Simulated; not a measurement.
Am LVI, configuration [Kr] 4d4. Method: scalar-relativistic Kohn-Sham, PBE, spin-unpolarised, spherical densities, point nucleus; computed with a radial shooting solver on a logarithmic mesh with Libxc functionals.

Normalised radial functions P(r) = r R(r), r in bohr:

```
   r/bohr * 3p, o 4f (the largest magnitude, 2.91, reaches the edge; | marks zero, & curves that meet)
 0.002114                             o*
 0.003079                             o*
 0.004485                             o *
 0.006584                             o   *
 0.009589                             o      *
  0.01397                             o         *
  0.02034                             o             *
  0.02963                             o               *
  0.04349                             |o          *
  0.06335                            *| o
  0.09226          *                  |     o
   0.1344  *                          |           o
   0.1957          *                  |                 o
   0.2873                       *     |                 o
   0.4185                            *|         o
   0.6095                             * o
   0.8877                             &
    1.293                             &
```

3p: eigenvalue -7768.6 eV, 1 radial node at r = 0.0619 bohr, <r> = 0.144 bohr, 90 % of the charge inside 0.215 bohr. 4f (empty): eigenvalue -3004.5 eV, 0 radial nodes, <r> = 0.269 bohr, 90 % of the charge inside 0.397 bohr.

The calculation behind this took 0.12 s (wall time) on one thread (processor not recorded).
